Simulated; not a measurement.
Two isomers of C3H9NSi: A = `CC([SiH3])C=N`, B = `C=CCN[SiH3]`.

Computed with an electronic-structure code on PBE0-D4/def2-TZVP structures; ΔE is electronic, products minus reactants. CBS: MP2 limit from def2 TZ/QZ plus the TZ coupled-cluster correction, frozen cores. DFT in def2-TZVPP. B3LYP here is the variant with VWN-RPA as its local correlation; programs differ in this. Each species was taken in one conformer, which may not be the lowest.

(1) Which isomer does CCSD(T)/CBS put lower? Give the gap. (Estimate.)

(2) Give E(B) − E(A) in kcal/mol with PBE0-D4, HF/def2-TZVPP, B3LYP-D4, CCSD(T)/def2-TZVPP, B2PLYP, PBE-D4, MP2/def2-TZVPP. (Best estimate.)

Largest T1 diagnostic: 0.012.

Answers

(1) The program gave: B, by 5.5 kcal/mol.

(2) The program gave: PBE0-D4 -4.0, HF/def2-TZVPP -8.8, B3LYP-D4 -5.7, CCSD(T)/def2-TZVPP -4.5, B2PLYP -5.8, PBE-D4 -2.8, MP2/def2-TZVPP -4.7. None reverses the order clearly.

From PBE to PBE0 (25 % exact exchange), in def2-TZVPP and without D4, E(B) − E(A) moves by −1.2 kcal/mol. In def2-TZVPP, CCSD(T) changes the Hartree–Fock value by +4.4 kcal/mol (the triples alone add +0.8 kcal/mol) and MP2 changes it by +4.2 kcal/mol.

Wall-clock times of runs on species here (14 atoms): PBE-D4/def2-TZVPP single point (2 runs), 3.4 to 3.5 s each; CCSD(T)/def2-TZVPP single point (2 runs), 4.3 to 5.4 min each. They ran on 4 threads of Arm Neoverse V1 (where recorded). Some hosts were shared with other jobs. The program was a development build.
